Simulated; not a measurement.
Consider the substitution at a C–C bond: `CC(C)=CC(C)(C)C` + `[OH][Ge][Cl]` → `CC(C)(C)[O][Ge][Cl]` + isobutene.

Calculated with an electronic-structure code (gas phase, PBE0-D4/def2-TZVP geometries, no zero-point term in ΔE). CCSD(T)/CBS is the MP2 limit (def2-TZVPP, def2-QZVPP) plus CCSD(T) − MP2 in def2-TZVPP, frozen cores. This one scheme is used for every species. DFT in def2-TZVPP. For Ge outer-core shells are correlated without core-valence functions, which leaves a few kJ/mol of doubt a bond. Scalar relativity is left out up to krypton. One conformer a species, not always the lowest.

```
             level  ΔE (kJ/mol)
            B97M-V         11.8
           LC-ωPBE         16.1
RPA@PBE/def2-TZVPP         15.1
  CCSD(T)/def2-SVP          3.3
```

What does CCSD(T)/CBS give? (An estimate is asked.)

The calculation gave: +17.2 kJ/mol. The listed levels differ from it by -5.4, -1.1, -2.1, -13.9 kJ/mol.

Largest T1 diagnostic among the species: 0.014.

From r2SCAN to r2SCAN0 (25 % exact exchange), in def2-TZVPP and without D4, ΔE moves by +3.5 kJ/mol. At CCSD(T), def2-SVP lies −13.9 kJ/mol from the extrapolated value and def2-TZVPP +0.2 kJ/mol.

CCSD(T)/CBS has its own doubt, a few kJ/mol and more with outer-core shells, so smaller differences from it don't rank the levels.

Wall times of runs on species here: PBE0-D4/def2-TZVP vibrational analysis (3 runs), 82 s to 2.3 min each. They ran on 2 to 4 threads of AMD EPYC 7R13 or Arm Neoverse V1 (where recorded), plus one NVIDIA H100 GPU for one of the runs. Some shared hosts and GPUs; development build.
